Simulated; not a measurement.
All-electron atom: the mendelevium ion Md24+ in [Xe] 4f14 5d9.

Method: Dirac Kohn-Sham, PBE, spin-unpolarised, spherical densities, point nucleus; open shells are shared between the two j in proportion to 2j + 1; computed with a radial shooting solver on a logarithmic mesh with Libxc functionals.

Energy parts (hartree):
total: -35652.3538
kinetic: 46676.8217
electron-nucleus: -93117.0696
Hartree: 11336.0256
exchange-correlation: -548.1315

Orbitals (lengths in bohr, moments of r in powers of bohr; <r^-3> diverges for s and p1/2):
orbital,occ.,eigenvalue (hartree),<r^2>,<r^-3>
1s1/2,2,-5396.453,0.0001977,-
2s1/2,2,-1063.255,0.002867,-
2p1/2,2,-1028.195,0.001933,-
2p3/2,4,-801.4578,0.003089,49870
3s1/2,2,-292.4020,0.01866,-
3p1/2,2,-276.6308,0.01661,-
3p3/2,4,-223.0666,0.02262,12910
3d3/2,4,-199.3713,0.01677,2318
3d5/2,6,-189.1876,0.01833,1679
4s1/2,2,-94.08608,0.08457,-
4p1/2,2,-86.82296,0.08339,-
4p3/2,4,-72.10683,0.1085,3619
4d3/2,4,-60.96960,0.1050,624.2
4d5/2,6,-58.36675,0.1125,438.6
4f5/2,6,-43.74267,0.1000,115.1
4f7/2,8,-43.00773,0.1034,106.3
5s1/2,2,-37.40717,0.3276,-
5p1/2,2,-34.32725,0.3438,-
5p3/2,4,-30.11898,0.4309,1055
5d3/2,3.6,-25.52854,0.4790,169.2
5d5/2,5.4,-24.82907,0.5058,119.3

The highest occupied level is 5d5/2 at -675.63 eV. The density falls to 0.001 e/bohr^3 at r = 1.60 bohr. For comparison, the ionisation energy in NIST's Atomic Spectra Database is 690 eV (theoretical). In exact Kohn-Sham theory the highest level is minus the ionisation energy, but local and semilocal functionals leave it too shallow, through self-interaction and a potential that decays too fast; potentials with the right tail come closer.

Beside tabulated values, note that spin-unpolarised runs miss the spin-polarisation part of the exchange energy of open shells.

The calculation behind this took 0.17 s of wall time on one thread (processor not recorded).
